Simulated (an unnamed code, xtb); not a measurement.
**Ligand exchange: C3H4 + Si(SH)4 → C3H4S + SiH(SH)3**

Species: C3H4 `C#CC`, singlet; Si(SH)4, singlet; C3H4S (2-propyne-1-thiol) `C#CCS`, singlet; SiH(SH)3, singlet. The partners trade H for SH: C–H and Si–SH bonds give way to C–SH and Si–H.

Shapes, held fixed at every level: PBE0-D4/def2-TZVP. Flexible molecules stand in one conformer, not always the lowest. Programs: unnamed code, xtb 6.7.1. The zero-point and thermal change to 298 K, harmonic and unscaled (PBE0-D4/def2-TZVP), is -5.4 kJ/mol.

```json
{"level": "GFN0-xTB", "kind": "semi-empirical", "ΔH(298 K) (kJ/mol)": "+52.5", "less CCSD(T)/CBS estimate": "-77.9"}
{"level": "HF/def2-TZVPP", "kind": "Hartree–Fock", "ΔH(298 K) (kJ/mol)": "+121.6", "less CCSD(T)/CBS estimate": "-8.8"}
{"level": "SPW92/def2-TZVPP", "kind": "LDA", "ΔH(298 K) (kJ/mol)": "+132.2", "less CCSD(T)/CBS estimate": "+1.8"}
{"level": "BHLYP-D4/def2-TZVPP", "kind": "global hybrid", "ΔH(298 K) (kJ/mol)": "+134.5", "less CCSD(T)/CBS estimate": "+4.1"}
{"level": "MP2/def2-SVP", "kind": "perturbation theory", "ΔH(298 K) (kJ/mol)": "+132.1", "less CCSD(T)/CBS estimate": "+1.7"}
{"level": "MP2/def2-TZVPP", "kind": "perturbation theory", "ΔH(298 K) (kJ/mol)": "+135.0", "less CCSD(T)/CBS estimate": "+4.6"}
{"level": "CCSD(T)/def2-SVP", "kind": "coupled cluster or CI", "ΔH(298 K) (kJ/mol)": "+124.8", "less CCSD(T)/CBS estimate": "-5.6"}
{"level": "CCSD/def2-TZVPP", "kind": "coupled cluster or CI", "ΔH(298 K) (kJ/mol)": "+125.8", "less CCSD(T)/CBS estimate": "-4.6"}
{"level": "CCSD(T)/CBS estimate", "kind": "coupled cluster or CI", "ΔH(298 K) (kJ/mol)": "+130.4", "less CCSD(T)/CBS estimate": "0.0"}
```

The highest level, CCSD(T)/CBS estimate, gives ΔH(298 K) = +130.4 kJ/mol; the levels span +52.5 to +135.0. GFN0-xTB strays far from the other rows. The column of differences is taken from that level and isn't an error. No measured value is set beside it here. The CBS estimate extrapolates MP2 from def2-TZVPP and def2-QZVPP and adds CCSD(T) − MP2 in the triple-zeta set, cores frozen.

Timing: 34 of the runs behind this, on 1 to 4 threads of various AMD EPYC, Arm Neoverse and Intel Xeon processors (where recorded), plus one NVIDIA H100 GPU for one of the runs. Among them: PBE0-D4/def2-TZVP vibrational analysis in the unnamed code (4 runs, 7 to 9 atoms), 21 s to 4.6 min each on 2 to 4 threads. The times give a sense of scale. Some hosts and some GPUs were shared, so the times are rough. The unnamed code was a development build.
